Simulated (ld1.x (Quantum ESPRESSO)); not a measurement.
# Building the ultrasoft potential for H (Z = 1) (LDA (PZ), non-relativistic).

Input for ld1.x (Quantum ESPRESSO) 7.5:

```
&input
   title='H', zed=1., rel=0, dft='PZ', iswitch=3,
   config='1s0.5',
   nld=1, rlderiv=0.85, eminld=-3.0, emaxld=5.0, deld=0.02
 /
 &inputp
   pseudotype=3, tm=.true., lloc=-1, rcloc=0.60,
   nlcc=.false.,
   which_augfun='PSQ', rmatch_augfun=0.65,
   file_pseudopw='H.UPF', file_wfcaegen='ae.wfc', file_wfcncgen='nc.wfc', file_beta='beta', file_chi='chi', file_wfcusgen='us.wfc'
 /
2
1S  1  0   0.50   0.00  0.60  0.75  0.0
1S  1  0   0.00  -0.25  0.60  0.75  0.0
 &test
   configts(1)='1s0.5'
 /
```

Command:

```bash
ld1.x < H.in > H.out
```

Resulting log (shortened: banner, matrices, multipoles, cross overlaps and the repeated all-electron block are left out):

```
Program LD1 v.7.5
     --------------------------- All-electron run ----------------------------

     H

     atomic number is  1.00
     dft =PZ   lsd =0 sic =0 latt =0  beta=0.20 tr2=1.0E-14
     Exchange-correlation= PZ
                           (   1   1   0   0   0   0   0)
     mesh = 929 r(mesh) =  99.48432 a.u. xmin = -7.00 dx = 0.01250
     1 Ry =  13.60569312 eV

     n l     nl                  e(Ry)          e(Ha)          e(eV)
     1 0     1S 1( 0.50)        -0.9067        -0.4533       -12.3361

     final scf error:  7.7E-15 reached in  10 iterations

     Etot =      -0.550405 Ry,      -0.275203 Ha,      -7.488647 eV

     Ekin =       0.530753 Ry,       0.265377 Ha,       7.221266 eV
     Encl =      -1.030286 Ry,      -0.515143 Ha,     -14.017751 eV
     Eh   =       0.161206 Ry,       0.080603 Ha,       2.193316 eV
     Exc  =      -0.212079 Ry,      -0.106039 Ha,      -2.885477 eV

     normalization and overlap integrals

     s(1S/1S) =  1.000000  <r> =   1.4533  <r2> =    2.8138  r(max) =   0.9753

     ------------------------ End of All-electron run ------------------------

     --------------------- Generating US pseudopotential ---------------------

      Generating local potential from pseudized AE potential:
      Matching radius rcloc =   0.6000

      Local pseudo, rcloc= 0.607 Estimated cut-off energy=    60.61 Ry
      Wfc-us  1S rcutus= 0.741  Estimated cut-off energy=    79.18 Ry
      Wfc-us  1S rcutus= 0.741  Estimated cut-off energy=    80.59 Ry

     Q pseudized with Bessel functions
     Expected ecutrho=     377.9728 due to l1=  0   l2=  0

     ------------------- End of pseudopotential generation -------------------

     Computing logarithmic derivative in   0.84474
     Computing logarithmic derivative in   0.84474
     Computing the partial wave expansion
     R is outside the sphere for l=    0 j= 0.00
     R is outside the sphere for l=    0 j= 0.00

     ---------------------- Testing the pseudopotential ----------------------

     H

     atomic number is  1.00   valence charge is  1.00
     dft =PZ   lsd =0 sic =0 latt =0  beta=0.20 tr2=1.0E-14
     mesh = 929 r(mesh) =  99.48432 xmin = -7.00 dx = 0.01250

     n l     nl             e AE (Ry)        e PS (Ry)    De AE-PS (Ry)
     1 0     1S   1( 0.50)       -0.90668       -0.90668        0.00000

     eps = 3.9E-24  iter =  1

     Etot =      -0.550405 Ry,      -0.275203 Ha,      -7.488647 eV
     Etotps =    -0.550407 Ry,      -0.275203 Ha,      -7.488665 eV

     Ekin =       0.516685 Ry,       0.258342 Ha,       7.029854 eV
     Encl =      -0.975311 Ry,      -0.487656 Ha,     -13.269785 eV
     Ehrt =       0.161206 Ry,       0.080603 Ha,       2.193318 eV
     Ecxc =      -0.212075 Ry,      -0.106037 Ha,      -2.885427 eV
     Epseu=      -0.040911 Ry,      -0.020456 Ha,      -0.556624 eV

     ---------------------- End of pseudopotential test ----------------------
```

Generation and configuration tests took about 0.24 s on one core of a shared server CPU.

Transferability test of the new file with ld1.x, input:

```
&input
   title='H', zed=1., rel=0, dft='PZ', iswitch=2,
   config='1s0.5'
 /
 &test
   file_pseudo='H.UPF', nconf=4,
   configts(1)='1s0.5',
   configts(2)='1s1',
   configts(3)='1s0.5', lsdts(3)=1,
   configts(4)='1s1', lsdts(4)=1
 /
```

```bash
ld1.x < H.test.in > H.test.out
```

Pseudopotential blocks of its output, shortened (energy terms left out):

```
     ---------------------- Testing the pseudopotential ----------------------

     n l     nl             e AE (Ry)        e PS (Ry)    De AE-PS (Ry)
     1 0     1S   1( 0.50)       -0.90668       -0.90668        0.00000

     eps = 3.5E-24  iter =  1

     Etot =      -0.550405 Ry,      -0.275203 Ha,      -7.488647 eV
     Etotps =    -0.550407 Ry,      -0.275203 Ha,      -7.488665 eV

     ---------------------- End of pseudopotential test ----------------------

          ---------------------- Testing the pseudopotential ----------------------

     n l     nl             e AE (Ry)        e PS (Ry)    De AE-PS (Ry)
     1 0     1S   1( 1.00)       -0.46732       -0.46732       -0.00000

     eps = 1.7E-15  iter =  4

     Etot =      -0.891787 Ry,      -0.445894 Ha,     -12.133381 eV
     Etotps =    -0.891788 Ry,      -0.445894 Ha,     -12.133392 eV
     dEtot_ae =      -0.341382 Ry
     dEtot_ps =      -0.341381 Ry,   Delta E=      -0.000001 Ry

     ---------------------- End of pseudopotential test ----------------------

          ---------------------- Testing the pseudopotential ----------------------

     n l     nl             e AE (Ry)        e PS (Ry)    De AE-PS (Ry)
     1 0     1S   1( 0.50)       -0.98124       -0.98124       -0.00000
     1 0     1S   2( 0.00)       -0.63617       -0.63618        0.00001

     eps = 1.2E-17  iter =  4

     Etot =      -0.578855 Ry,      -0.289427 Ha,      -7.875719 eV
     Etotps =    -0.578855 Ry,      -0.289427 Ha,      -7.875723 eV
     dEtot_ae =      -0.028449 Ry
     dEtot_ps =      -0.028448 Ry,   Delta E=      -0.000001 Ry

     ---------------------- End of pseudopotential test ----------------------

          ---------------------- Testing the pseudopotential ----------------------

     n l     nl             e AE (Ry)        e PS (Ry)    De AE-PS (Ry)
     1 0     1S   1( 1.00)       -0.53831       -0.53830       -0.00000
     1 0     1S   2( 0.00)       -0.16665       -0.16665        0.00000

     eps = 6.6E-15  iter =  4

     Etot =      -0.957701 Ry,      -0.478850 Ha,     -13.030185 eV
     Etotps =    -0.957700 Ry,      -0.478850 Ha,     -13.030172 eV
     dEtot_ae =      -0.407296 Ry
     dEtot_ps =      -0.407293 Ry,   Delta E=      -0.000002 Ry

     ---------------------- End of pseudopotential test ----------------------
```
